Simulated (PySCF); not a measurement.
Here is a job for PySCF.
```python
from pyscf import gto, scf, mp

mol = gto.Mole()
mol.atom = '''
    O     1.412777   -0.152744   -0.328451
    S     0.175328   -0.006149    0.328915
    F    -0.664628    1.263810   -0.187633
    F    -0.902868   -1.117107   -0.105148
'''
mol.basis = '6-31g'
mol.charge = 0
mol.spin = 0
mol.verbose = 5
mol.build()

mf = scf.RHF(mol)
mf.kernel()

pt = mp.MP2(mf)
pt.kernel()
print('E(MP2) = %.10f' % pt.e_tot)
```

Q: Give the number of basis functions at the level MP2/6-31G run with PySCF.

A: 40

Q: Estimate the SCF-reference Mulliken (on the basis functions themselves) charges in atom order that MP2/6-31G returns for this input.

A: O1 -0.68, S2 1.60, F3 -0.46, F4 -0.46
